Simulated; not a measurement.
Basis sets compared for Al(NMe3)Et3 (C₉H₂₄AlN). Total charge 0; singlet. Geometry PBE-D4/def2-SVP. The program on 4 threads of Arm Neoverse V1 on a shared host; times are rough, and most runs start from earlier orbitals.

```xyz
35

Al    0.184    0.055   -0.359
N    -0.917    0.345    1.447
C    -1.880    1.448    1.240
C    -1.642   -0.899    1.785
C     0.031    0.691    2.528
H    -2.497    1.611    2.153
H    -2.546    1.200    0.392
H    -1.334    2.378    0.997
H    -2.348   -1.148    0.971
H    -0.923   -1.732    1.891
H    -2.208   -0.781    2.737
H     0.743   -0.141    2.676
H     0.602    1.595    2.241
H    -0.509    0.888    3.482
C    -1.167   -0.840   -1.544
C    -0.699   -0.881   -3.011
H    -2.157   -0.328   -1.495
H    -1.363   -1.881   -1.195
H    -1.416   -1.390   -3.693
H    -0.541    0.140   -3.420
H     0.271   -1.415   -3.119
C     1.756   -1.081    0.152
C     1.533   -2.477    0.753
H     2.471   -0.502    0.781
H     2.297   -1.195   -0.819
H     2.458   -3.093    0.810
H     1.140   -2.429    1.794
H     0.794   -3.067    0.169
C     0.689    1.936   -0.857
C     1.860    1.994   -1.856
H     0.963    2.532    0.048
H    -0.192    2.465   -1.292
H     2.145    3.030   -2.146
H     2.775    1.515   -1.444
H     1.625    1.456   -2.800
```

Binding counts from free atoms (Al doublet, N quartet, C triplet, H doublet) in the same basis, without a counterpoise term.

```tsv
level	functions	energy (Eh)	HOMO (eV)	LUMO (eV)	binding per atom (eV)	wall time
PBE-D4/def2-SVP	278	-653.5294	-4.90	0.17	4.04	7.5 s
PBE0-D4/def2-SVP	278	-653.6406	-6.17	1.03	4.00	13 s
```

Estimate the rows for PBE-D4/def2-TZVP (with forces), PBE0-D4/def2-TZVP.


| level | functions | energy (Eh) | HOMO (eV) | LUMO (eV) | binding per atom (eV) | wall time |
| --- | --- | --- | --- | --- | --- | --- |
| PBE-D4/def2-TZVP (with forces) | 491 | -654.0625 | -5.02 | -0.23 | 4.00 | 18 s |
| PBE0-D4/def2-TZVP | 491 | -654.1592 | -6.23 | 0.58 | 3.96 | 31 s |
